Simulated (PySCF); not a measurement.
This PySCF input asks for the NMR shieldings of C₈H₂₂Al₂; the geometry comes from PBE0-D3(BJ)/def2-SVP.

```python
import basis_set_exchange as bse
import numpy as np
from pyscf import gto, dft
from pyscf.prop import nmr

atoms = """
Al   -0.697661   -1.108875    0.233596
C     0.003848   -2.944883    0.169527
C    -2.582288   -0.787155    0.674354
C     0.484246    0.009043    1.657317
C    -0.274419    1.073207    2.453662
Al    1.147004    0.594686   -0.315546
C     2.853877   -0.311619   -0.679676
C     1.028388    2.551008   -0.403613
C    -0.329513   -0.187695   -1.688724
C    -1.412858    0.786649   -2.157798
H    -0.566995   -3.565274   -0.543280
H    -0.075133   -3.444986    1.150285
H     1.061760   -2.996134   -0.135409
H    -2.884677    0.271933    0.670809
H    -3.235603   -1.317766   -0.039874
H    -2.819130   -1.193718    1.672734
H     1.576472    0.154950    1.794668
H     0.388789   -0.973380    2.165104
H     0.061660    1.114915    3.502177
H    -0.135988    2.075834    2.024790
H    -1.355665    0.876073    2.463060
H     3.223780   -0.070643   -1.691696
H     2.796622   -1.410057   -0.611076
H     3.639376    0.016648    0.023085
H     0.023944    2.962462   -0.216782
H     1.348329    2.907118   -1.398063
H     1.712397    3.013280    0.328646
H     0.573456   -0.060082   -2.323102
H    -0.597666   -1.220232   -1.994781
H    -1.144016    1.829109   -1.935447
H    -2.374523    0.591297   -1.663079
H    -1.581943    0.716064   -3.244297
"""
names = {"Al": "pcSseg-2", "C": "pcSseg-1", "H": "pcSseg-1"}
basis = {el: gto.basis.parse(bse.get_basis(n, elements=[el], fmt="nwchem")) for el, n in names.items()}
mol = gto.M(atom=atoms, basis=basis, charge=0, verbose=0)
mf = dft.RKS(mol, xc="B3LYP")
mf.grids.level = 2
mf.grids.alignment = dft.numint.BLKSIZE   # the property module wants whole blocks of grid points
mf.conv_tol = 1e-9
mf.kernel()

calc = nmr.RKS(mf)   # GIAO
C = mf.mo_coeff
Co = C[:, mf.mo_occ > 0]
resp = mf.gen_response(singlet=True, hermi=2)
def vind(x):   # induced exchange potential for any number of trial vectors
    d = np.einsum("pi,xij,qj->xpq", C, 2 * x.reshape(-1, C.shape[1], Co.shape[1]), Co, optimize=True)
    return np.einsum("xpq,pi,qj->xij", resp(d - d.transpose(0, 2, 1)), C, Co, optimize=True).ravel()
mo1, _ = nmr.rhf.solve_mo1(calc, with_cphf=vind)
sigma = calc.kernel(mo1)
for i, s in enumerate(sigma):   # ppm
    w = np.linalg.eigvalsh((s + s.T) / 2)
    print("%2d %-2s iso %8.1f  s11 %8.1f  s22 %8.1f  s33 %8.1f" % (i, mol.atom_pure_symbol(i), w.mean(), *w))
```

**Question.** What does it print?

**Answer.** 
```
 0 Al iso    392.8  s11    334.1  s22    344.6  s33    499.6
 1 C  iso    187.5  s11    181.7  s22    189.5  s33    191.3
 2 C  iso    191.2  s11    182.5  s22    195.1  s33    196.0
 3 C  iso    171.2  s11    155.2  s22    167.8  s33    190.6
 4 C  iso    169.1  s11    162.4  s22    162.6  s33    182.4
 5 Al iso    392.3  s11    332.4  s22    347.5  s33    496.9
 6 C  iso    187.5  s11    181.8  s22    189.6  s33    191.2
 7 C  iso    191.6  s11    183.2  s22    195.1  s33    196.5
 8 C  iso    171.4  s11    155.4  s22    167.8  s33    190.8
 9 C  iso    169.1  s11    162.3  s22    162.7  s33    182.2
10 H  iso     32.1  s11     28.0  s22     29.2  s33     39.0
11 H  iso     32.1  s11     28.0  s22     29.3  s33     39.0
12 H  iso     31.8  s11     26.6  s22     31.5  s33     37.4
13 H  iso     31.8  s11     28.3  s22     30.1  s33     37.0
14 H  iso     31.9  s11     27.9  s22     29.2  s33     38.8
15 H  iso     31.9  s11     27.8  s22     29.2  s33     38.8
16 H  iso     30.4  s11     26.2  s22     29.9  s33     35.2
17 H  iso     30.4  s11     26.2  s22     29.8  s33     35.1
18 H  iso     30.2  s11     24.9  s22     26.9  s33     38.7
19 H  iso     30.3  s11     24.5  s22     31.3  s33     35.1
20 H  iso     30.3  s11     24.5  s22     31.3  s33     35.2
21 H  iso     32.1  s11     28.0  s22     29.3  s33     39.0
22 H  iso     31.8  s11     26.6  s22     31.4  s33     37.4
23 H  iso     32.1  s11     28.0  s22     29.3  s33     39.0
24 H  iso     31.7  s11     28.2  s22     30.1  s33     36.9
25 H  iso     32.0  s11     27.9  s22     29.1  s33     38.9
26 H  iso     31.9  s11     27.8  s22     29.2  s33     38.8
27 H  iso     30.4  s11     26.2  s22     29.9  s33     35.1
28 H  iso     30.4  s11     26.2  s22     29.7  s33     35.2
29 H  iso     30.3  s11     24.5  s22     31.3  s33     35.1
30 H  iso     30.3  s11     24.4  s22     31.3  s33     35.2
31 H  iso     30.2  s11     24.9  s22     26.9  s33     38.7
```

These numbers come from an equivalent density-fitted implementation of the same equations, which agrees with the script to about 0.01 ppm for H and up to a few tenths of a ppm for heavy atoms, so last digits may differ.

Size and cost of the density-fitted run: 332 basis functions; peak memory 2.8 GiB.

The B3LYP/pcSseg-1 Al:pcSseg-2 NMR shielding run behind this (32 atoms in its input) took 1.8 min on 2 threads of AMD EPYC 7R43. The host was shared with other jobs, which can slow a run.
